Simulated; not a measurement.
Co I, 27 electrons, occupied as [Ar] 3d7 4s2.

All-electron calculation, scalar-relativistic Kohn-Sham, RPBE, spin-unpolarised, spherical densities, finite nucleus; Fermi nuclear charge, rms radius 3.7875 fm. Program: a radial shooting solver on a logarithmic mesh with Libxc functionals.

Energy parts (hartree):
part                       energy
total                 -1393.33883
kinetic                1411.32612
electron-nucleus      -3337.52407
Hartree                 592.37295
exchange-correlation    -59.51383

Orbitals (lengths in bohr, moments of r in powers of bohr; r(max) is where P^2 peaks):
| orbital | occ. | eigenvalue (hartree) | r(max) | <r> | <r^4> | <r^2> |
|---|---|---|---|---|---|---|
| 1s | 2 | -279.0735 | 0.03677 | 0.05618 | 0.00004636 | 0.004245 |
| 2s | 2 | -33.04400 | 0.2130 | 0.2554 | 0.01033 | 0.07698 |
| 2p | 6 | -28.29148 | 0.1720 | 0.2249 | 0.007837 | 0.06214 |
| 3s | 2 | -3.76658 | 0.6686 | 0.7734 | 0.7768 | 0.6908 |
| 3p | 6 | -2.41260 | 0.6786 | 0.8159 | 1.093 | 0.7859 |
| 3d | 7 | -0.29933 | 0.6691 | 1.070 | 7.438 | 1.554 |
| 4s | 2 | -0.19813 | 2.328 | 2.911 | 176.2 | 9.927 |
| 4p | 0 | -0.04674 | 3.264 | 4.542 | 1267 | 25.07 |

The highest occupied level is 4s at -5.391 eV. For comparison, the ionisation energy in NIST's Atomic Spectra Database is 7.881 eV (measured). In exact Kohn-Sham theory the highest level is minus the ionisation energy, but local and semilocal functionals leave it too shallow, through self-interaction and a potential that decays too fast; potentials with the right tail come closer.

Beside tabulated values, note that spin-unpolarised runs miss the spin-polarisation part of the exchange energy of open shells.

The calculation behind this needed 0.13 s of wall time on one thread (processor not recorded).
